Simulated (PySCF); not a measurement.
A survey of $^{15}$N NMR shifts

PySCF 2.14.0 with density-fitted response routines calculation with NMR shieldings at PBE0/pcSseg-1/GIAO and geometry from GFN2-xTB; no solvent, no relativistic terms, one conformer, averaged over atoms made equivalent by symmetry, fast rotation or ring inversion.

Shieldings were converted by a linear fit to measured shifts: $^{15}$N (scatter 6.3 ppm rms vs CH3NO2, solution or neat liquid). A few per cent of atoms miss by over 2 rms, more outside the fitted compound classes.

**Question.** Give the $^{15}$N shifts of `N#C[C@@H]1CO[SiH2]O[C@H]1C#N`.

**Answer.** 
```tsv
compound	environment	δ (ppm)
[N:1]#[C:2][C@@H:3]1[CH2:4][O:5][SiH2:6][O:7][C@H:8]1[C:9]#[N:10]	N10: nitrile nitrogen	-104.7
[N:1]#[C:2][C@@H:3]1[CH2:4][O:5][SiH2:6][O:7][C@H:8]1[C:9]#[N:10]	N1: nitrile nitrogen	-109.6
```

**Question.** Order these by $^{15}$N shift, lowest first.
A. O=COc1cnoc1
B. N#C[C@@H]1CC[C@@H](C(F)F)C1
C. CC(=O)C#C[SiH2]C#N
D. CCC(=O)N(C)C(C)C
E. Cc1pccpc1C#N
F. CN(C)P1CCC(=O)CC1

**Answer.** F (-355.4 ppm, nitrogen bonded to 2 C, P), D (-267.2 ppm, amide-type nitrogen), B (-118.7 ppm, nitrile nitrogen), E (-82.9 ppm, nitrile nitrogen), C (-57.0 ppm, nitrile nitrogen), A (-13.2 ppm, pyridine-type nitrogen of an azole).

Time and hardware: 7 timed runs behind this (PBE0/pcSseg-1 NMR shielding; inputs of 11 to 24 atoms) took 14 to 83 s of wall time each (median 33 s), on one thread of various AMD EPYC and Arm Neoverse processors (where recorded). Some hosts were shared, so the times are rough.
